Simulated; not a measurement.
The table gives one normalised radial function P(r) = r R(r) (large component) of Ac3.75+ in [Ar] 3d10 4s2 4p5.25 4d10 4f14 5s2 5p6 5d10 6s2 6p6 (r in bohr). Calculated with a radial shooting solver on a logarithmic mesh with Libxc functionals: Dirac Kohn-Sham, PBEsol, spin-unpolarised, spherical densities, point nucleus; open shells are shared between the two j in proportion to 2j + 1.

r           P
0.001023   0.0216
0.001589   0.0329
0.002467   0.0513
0.003831   0.0818
0.005948   0.1316
0.009235   0.2081
0.01434    0.3088
0.02244    0.3952
0.03485    0.3494
0.05411    0.0271
0.08402   -0.4590
0.1305    -0.4238
0.2026     0.4729
0.3145     0.6532
0.4923    -0.7891
0.7643    -1.3516
1.187     -0.5300
1.843     -0.0572
2.861     -0.0012
4.443     0.0000

Which n and l does it have? It may be an empty orbital.

Answer. n = 5, l = 1: the number of nodes gives n - l - 1 = 3, the rise at small r points to l (for j = l - 1/2 the large component starts as r^gamma with gamma = sqrt(l^2 - (Z/c)^2) = 0.76 and the r^(l+1) term takes over further out; the orbital of l - 1 with the same j starts with the same power, but with a larger coefficient, and does not steepen), and the extent must fit the shell. The curve is that of 5p1/2; the two j differ most near the nucleus, where j = l - 1/2 has the larger amplitude, and in heavy atoms j = l - 1/2 is also the more compact. 5p1/2: eigenvalue -247.37 eV, 3 radial nodes at r = 0.0555, 0.165, 0.396 bohr, <r> = 0.740 bohr, 90 % of the charge inside 1.05 bohr.

Time and hardware: the calculation behind this took 0.24 s of wall time on one thread (processor not recorded).
